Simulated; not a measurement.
The oganesson ion Og0.75+, configuration [Rn] 5f14 6d(up 5, down 4.25) 7s2 7p6 (fractional occupations, a model configuration).

Calculated with a radial shooting solver on a logarithmic mesh with Libxc functionals: scalar-relativistic Kohn-Sham, SCAN, spin-polarised, spherical densities, finite nucleus; meta-GGA in the generalised Kohn-Sham scheme; Fermi nuclear charge, rms radius 6.14 fm (estimated from 0.836 A^(1/3) + 0.57 fm).

Energy parts (Ry):
| part | energy |
|---|---|
| total | -108328.5388 |
| kinetic | 151189.4953 |
| electron-nucleus | -295579.7564 |
| Hartree | 37573.6826 |
| exchange-correlation | -1511.9603 |

Orbitals (lengths in bohr, moments of r in powers of bohr; r(90%) holds 90 % of the orbital's charge):
| orbital | occ. | eigenvalue (Ry) | <r> | <r^2> | r(90%) |
|---|---|---|---|---|---|
| 1s up | 1 | -16383.61 | 0.008799 | 0.0001153 | 0.0170 |
| 1s down | 1 | -16383.61 | 0.008799 | 0.0001153 | 0.0170 |
| 2s up | 1 | -3434.858 | 0.03705 | 0.001662 | 0.0590 |
| 2s down | 1 | -3434.855 | 0.03705 | 0.001662 | 0.0590 |
| 2p up | 3 | -2470.222 | 0.03875 | 0.001857 | 0.0640 |
| 2p down | 3 | -2470.219 | 0.03875 | 0.001857 | 0.0640 |
| 3s up | 1 | -935.6636 | 0.09755 | 0.01097 | 0.144 |
| 3s down | 1 | -935.6619 | 0.09755 | 0.01097 | 0.144 |
| 3p up | 3 | -679.8865 | 0.1092 | 0.01389 | 0.164 |
| 3p down | 3 | -679.8845 | 0.1092 | 0.01389 | 0.164 |
| 3d up | 5 | -541.7457 | 0.1015 | 0.01203 | 0.157 |
| 3d down | 5 | -541.7426 | 0.1015 | 0.01203 | 0.157 |
| 4s up | 1 | -276.9444 | 0.2081 | 0.04895 | 0.298 |
| 4s down | 1 | -276.9392 | 0.2081 | 0.04895 | 0.298 |
| 4p up | 3 | -194.3677 | 0.2383 | 0.06450 | 0.343 |
| 4p down | 3 | -194.3643 | 0.2383 | 0.06450 | 0.343 |
| 4d up | 5 | -141.7432 | 0.2468 | 0.06995 | 0.363 |
| 4d down | 5 | -141.7391 | 0.2468 | 0.06995 | 0.363 |
| 4f up | 7 | -95.23779 | 0.2331 | 0.06246 | 0.353 |
| 4f down | 7 | -95.23340 | 0.2331 | 0.06245 | 0.353 |
| 5s up | 1 | -77.22750 | 0.4076 | 0.1857 | 0.572 |
| 5s down | 1 | -77.21526 | 0.4076 | 0.1857 | 0.572 |
| 5p up | 3 | -49.47342 | 0.4774 | 0.2555 | 0.673 |
| 5p down | 3 | -49.46434 | 0.4774 | 0.2555 | 0.673 |
| 5d up | 5 | -29.82822 | 0.5341 | 0.3225 | 0.766 |
| 5d down | 5 | -29.81989 | 0.5340 | 0.3223 | 0.765 |
| 5f up | 7 | -12.19932 | 0.6104 | 0.4292 | 0.907 |
| 5f down | 7 | -12.18740 | 0.6100 | 0.4285 | 0.906 |
| 6s up | 1 | -16.98408 | 0.8050 | 0.7203 | 1.13 |
| 6s down | 1 | -16.94051 | 0.8042 | 0.7190 | 1.12 |
| 6p up | 3 | -8.98941 | 0.9996 | 1.112 | 1.41 |
| 6p down | 3 | -8.93267 | 1.000 | 1.115 | 1.41 |
| 6d up | 5 | -3.36359 | 1.284 | 1.861 | 1.86 |
| 6d down | 4.25 | -3.32745 | 1.288 | 1.874 | 1.86 |
| 7s up | 1 | -2.63611 | 1.777 | 3.528 | 2.53 |
| 7s down | 1 | -2.64163 | 1.776 | 3.523 | 2.53 |
| 7p up | 3 | -1.02712 | 2.511 | 7.088 | 3.64 |
| 7p down | 3 | -1.01985 | 2.517 | 7.128 | 3.65 |

The highest occupied level is 7p down at -13.876 eV. The spin density at the nucleus is -105.3 e/bohr^3 (1s -1.5, 2s -3.2, 3s 2.2, 4s 12.7, 5s -0.2, 6s -119.5, 7s 4.3). The electron density at the nucleus is 7.181e+07 e/bohr^3 (large components only). Summed over all electrons, <r^2> = 88.52 bohr^2, which gives a Langevin (diamagnetic) susceptibility term of -70.1 x 10^-6 cm^3/mol. The density falls to 0.001 e/bohr^3 at r = 4.51 bohr.

Timing: the run behind this took 0.43 s of wall time on one thread (processor not recorded).
